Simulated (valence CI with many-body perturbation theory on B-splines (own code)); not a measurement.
**Lv83+: calculated level list**

Level of theory: configuration interaction combined with many-body perturbation theory (CI+MBPT): five valence electrons over a frozen Dirac-Fock core [Ar] 3d10, radial functions for each j: 11 s, 11 p, 10 d, 8 f, 5 g, 2 h, with the one-electron correlation potential Σ1, the two-electron term Σ2, the three-electron term Σ3, Breit, model QED; selected CI, second order for the rest, scaled by the run's own slope (own B-spline code, finite nucleus).

No measured spectrum was set against this ion. As an estimate, large intervals hold to a few tenths of a per cent, small ones and those within an open d or f shell to about a per cent. Among the levels kept, up to 2300 cm⁻¹ of a level comes from second order outside the variational space, and about a tenth of that is noise between levels of different J, which matters for small intervals. The start configuration was taken from a lighter ion of the sequence.

Levels 1 to 45 of 167, with energies above the lowest level, (4s^2 4p1/2^2 4p3/2) J=3/2. "Leading %" is the weight of the configuration and term that name the level; weights of strongly mixed levels are sums over their largest components and can fall short. In the jj column 3d3/2^4 stands for four electrons in 3d with j = 3/2.

```csv
No.,Configuration,Term,J,E (eV),Leading %,g,Leading jj
1,4s²4p³,²P°,3/2,0.0,50,1.322,4s^2 4p1/2^2 4p3/2 (100 %)
2,4s²4p²4d,²D,3/2,315.4,44,0.781,4s^2 4p1/2^2 4d3/2 (100 %)
3,4s²4p²4d,²D,5/2,532.2,37,1.187,4s^2 4p1/2^2 4d5/2 (100 %)
4,4s²4p²4f,²F°,5/2,865.1,42,0.842,4s^2 4p1/2^2 4f5/2 (100 %)
5,4s²4p²4f,²F°,7/2,935.6,38,1.130,4s^2 4p1/2^2 4f7/2 (100 %)
6,4s²4p³,⁴S°,3/2,1165.9,55,1.453,4s^2 4p1/2 4p3/2^2 (100 %)
7,4s²4p³,²D°,5/2,1174.7,100,1.183,4s^2 4p1/2 4p3/2^2 (100 %)
8,4s²4p³,²P°,1/2,1187.9,100,0.641,4s^2 4p1/2 4p3/2^2 (100 %)
9,4s4p⁴,⁴P,5/2,1388.4,66,1.451,4s 4p1/2^2 4p3/2^2 (98 %)
10,4s4p⁴,²S,1/2,1417.0,63,1.990,4s 4p1/2^2 4p3/2^2 (95 %)
11,4s4p⁴,²P,3/2,1418.4,49,1.177,4s 4p1/2^2 4p3/2^2 (91 %)
12,4s²4p²4d,⁴F,5/2,1478.2,46,0.956,4s^2 4p1/2 4p3/2 4d3/2 (99 %)
13,4s²4p²4d,⁴F,3/2,1480.4,40,0.881,4s^2 4p1/2 4p3/2 4d3/2 (98 %)
14,4s²4p²4d,⁴D,1/2,1480.6,80,0.188,4s^2 4p1/2 4p3/2 4d3/2 (99 %)
15,4s²4p²4d,²G,7/2,1488.2,57,1.000,4s^2 4p1/2 4p3/2 4d3/2 (100 %)
16,4s²4p²4d,²D,5/2,1516.5,38,1.130,4s^2 4p1/2 4p3/2 4d3/2 (98 %)
17,4s²4p²4d,²D,3/2,1520.8,37,1.177,4s^2 4p1/2 4p3/2 4d3/2 (92 %)
18,4s²4p²4d,²P,1/2,1522.3,40,1.663,4s^2 4p1/2 4p3/2 4d3/2 (96 %)
19,4s²4p²4d,⁴D,7/2,1680.1,49,1.301,4s^2 4p1/2 4p3/2 4d5/2 (100 %)
20,4s²4p²4d,²G,9/2,1690.5,66,1.171,4s^2 4p1/2 4p3/2 4d5/2 (100 %)
21,4s²4p²4d,²P,3/2,1694.0,48,1.313,4s^2 4p1/2 4p3/2 4d5/2 (99 %)
22,4s²4p²4d,²F,5/2,1697.6,39,1.095,4s^2 4p1/2 4p3/2 4d5/2 (100 %)
23,4s4p³4d,⁴D°,5/2,1700.2,29,1.228,4s 4p1/2^2 4p3/2 4d3/2 (99 %)
24,4s4p³4d,⁴D°,3/2,1701.1,30,1.227,4s 4p1/2^2 4p3/2 4d3/2 (99 %)
25,4s4p³4d,⁴P°,1/2,1702.0,48,2.242,4s 4p1/2^2 4p3/2 4d3/2 (99 %)
26,4s4p³4d,²F°,7/2,1710.8,28,1.201,4s 4p1/2^2 4p3/2 4d3/2 (99 %)
27,4s²4p²4d,⁴P,5/2,1713.3,43,1.296,4s^2 4p1/2 4p3/2 4d5/2 (99 %)
28,4s²4p²4d,²F,7/2,1717.3,69,1.134,4s^2 4p1/2 4p3/2 4d5/2 (99 %)
29,4s²4p²4d,²D,3/2,1722.3,60,0.935,4s^2 4p1/2 4p3/2 4d5/2 (99 %)
30,4s²4p²4d,²P,1/2,1723.9,55,1.218,4s^2 4p1/2 4p3/2 4d5/2 (99 %)
31,4s4p³4d,²D°,3/2,1727.7,35,1.005,4s 4p1/2^2 4p3/2 4d3/2 (94 %)
32,4s4p³4d,²F°,5/2,1734.7,36,0.926,4s 4p1/2^2 4p3/2 4d3/2 (96 %)
33,4s4p³4d,⁴D°,1/2,1736.7,44,0.539,4s 4p1/2^2 4p3/2 4d3/2 (96 %)
34,4s²4p4d²,⁴G°,5/2,1800.6,48,0.756,4s^2 4p1/2 4d3/2^2 (96 %)
35,4s²4p4d²,²P°,1/2,1836.0,48,0.639,4s^2 4p1/2 4d3/2^2 (96 %)
36,4s²4p4d²,²D°,3/2,1844.2,41,0.804,4s^2 4p1/2 4d3/2^2 (94 %)
37,4s4p³4d,⁴F°,9/2,1898.9,51,1.322,4s 4p1/2^2 4p3/2 4d5/2 (99 %)
38,4s4p³4d,²D°,5/2,1917.4,30,1.355,4s 4p1/2^2 4p3/2 4d5/2 (98 %)
39,4s4p³4d,⁴D°,7/2,1925.9,31,1.252,4s 4p1/2^2 4p3/2 4d5/2 (97 %)
40,4s4p³4d,²D°,3/2,1929.1,37,1.106,4s 4p1/2^2 4p3/2 4d5/2 (97 %)
41,4s4p³4d,⁴D°,7/2,1937.1,34,1.213,4s 4p1/2^2 4p3/2 4d5/2 (94 %)
42,4s4p³4d,²P°,1/2,1948.6,50,0.741,4s 4p1/2^2 4p3/2 4d5/2 (98 %)
43,4s4p³4d,²P°,3/2,1952.1,33,1.323,4s 4p1/2^2 4p3/2 4d5/2 (94 %)
44,4s4p³4d,²D°,5/2,1956.7,36,1.106,4s 4p1/2^2 4p3/2 4d5/2 (94 %)
45,4s²4p4d²,⁴G°,7/2,2005.2,41,0.996,4s^2 4p1/2 4d3/2 4d5/2 (80 %)
```

The ionisation energy to 4s²4p² ³P0 of the next ion comes out as 7243.3 eV. All 167 levels together are meant to be complete up to 2674.7 eV.

A run of the calculation behind this took 4 min (wall time) on one thread of Arm Neoverse V2. The host was shared, so the time is rough.
